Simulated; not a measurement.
The numbers below are computed, except where a source is named.
Cm-, 97 electrons, occupied as [Rn] 5f7 6d2 7s2. Code: a radial shooting solver on a logarithmic mesh with Libxc functionals. Model: scalar-relativistic Kohn-Sham, LDA (Slater exchange, Perdew-Wang correlation), spin-polarised, spherical densities, finite nucleus; open shells are filled with parallel spins first (spin-orbit coupling, left out, can overturn this in heavy ions); Fermi nuclear charge, rms radius 5.8153 fm; hard spherical wall at 10 bohr.

Radial electron density D(r) = 4 pi r^2 rho(r):

```
   r/bohr * D(r) (the largest magnitude, 190, reaches the edge; | marks zero)
0.0009786 |       *
 0.001337 |          *
 0.001826 |               *
 0.002515 |                     *
 0.003436 |                            *
 0.004694 |                                  *
 0.006413 |                                       *
 0.008761 |                                       *
  0.01197 |                                     *
  0.01635 |                                  *
  0.02234 |                                       *
  0.03052 |                                                 *
  0.04203 |                                                      *
  0.05742 |                                              *
  0.07844 |                                            *
   0.1072 |                                                    *
   0.1464 |                                           *
      0.2 |                                 *
   0.2732 |                                      *
   0.3733 |                          *
     0.51 |             *
   0.7023 |           *
   0.9594 |      *
    1.311 |   *
    1.791 | *
    2.446 |*
    3.342 *
    4.566 *
    6.238 *
    8.521 *
```

D(r) has 4 maxima, at r = 0.00790, 0.0397, 0.112, 0.273 bohr, and minima at 0.0161, 0.0701, 0.195 bohr, inside which lie 1.82, 10.77, 30.12 electrons.

The run behind this needed 0.36 s of wall time on one thread (processor not recorded).
